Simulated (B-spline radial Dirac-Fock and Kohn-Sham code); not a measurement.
How the levels of curium move as electrons are removed

Method: multi-electron Dirac-Fock with separately optimised hole states, Breit and Lamb-shift corrections added in first order. Computed with a radial finite-basis atomic code. Each ion is free and in its tabulated ground configuration. Electron correlation is not included.

Reference: Cm⁶⁺, [Rn] 5f4, with N2 1603.7 eV, N4 1018.8 eV, N6 582.7 eV, O1 482.5 eV, O5 207.8 eV, Kα1 (K-L3) 109258.4 eV, Kβ1 (K-M3) 123380.2 eV, Lα1 (L3-M5) 14956.7 eV. Shifts from it, in eV (a dash: the subshell is empty, belongs to an open shell averaged over j, or its hole state is left out as unreliable):

```csv
ion,configuration,N2,N4,N6,O1,O5,Kα1,Kβ1,Lα1
Cm⁷⁺,[Xe] 4f14 5d10 5f5 6s2 6p4,+12.2,+12.4,+12.4,+12.3,+13.4,+1.34,+2.30,+0.82
Cm⁸⁺,[Xe] 4f14 5d10 5f5 6s2 6p3,+29.9,+30.2,+30.3,+29.7,+30.5,+1.80,+3.05,+1.08
Cm⁹⁺,[Xe] 4f14 5d10 5f5 6s2 6p2,+48.4,+48.6,+48.7,+47.6,+48.2,+2.29,+3.88,+1.36
Cm¹⁰⁺,[Xe] 4f14 5d10 5f4 6s2 6p2,+73.0,+73.1,+73.2,+71.2,+70.1,+1.84,+3.07,+1.02
Cm¹¹⁺,[Xe] 4f14 5d10 5f3 6s2 6p2,+98.8,+98.7,+98.7,+95.6,+92.8,+1.35,+2.20,+0.66
Cm¹²⁺,[Xe] 4f14 5d10 5f2 6s2 6p2,+125.6,+125.4,+125.3,+120.9,+116.2,+0.82,+1.29,+0.30
Cm¹³⁺,[Xe] 4f14 5d10 5f1 6s2 6p2,?,?,?,?,?,?,?,?
Cm¹⁴⁺,[Xe] 4f14 5d10 5f1 6s2 6p1,+175.0,+174.6,+174.5,+167.7,+160.4,+0.89,+1.41,+0.29
Cm¹⁵⁺,[Xe] 4f14 5d10 5f1 6s2,+197.1,+196.8,+196.7,+188.9,+181.0,+1.57,+2.57,+0.69
Cm¹⁶⁺,[Xe] 4f14 5d10 6s2,+227.2,+226.6,+226.4,+216.7,+206.6,+1.02,+1.67,+0.34
```

Question: Give the missing shifts for Cm¹³⁺.

Answer: N2 +153.4, N4 +153.0, N6 +152.9, O1 +147.0, O5 +140.2, Kα1 +0.26, Kβ1 +0.33, Lα1 -0.08 (eV).

Over this range N2 (4p1/2) moves by +227.2 eV and Kα1 by +1.0 eV: a line is a difference of two levels that shift in the same direction.
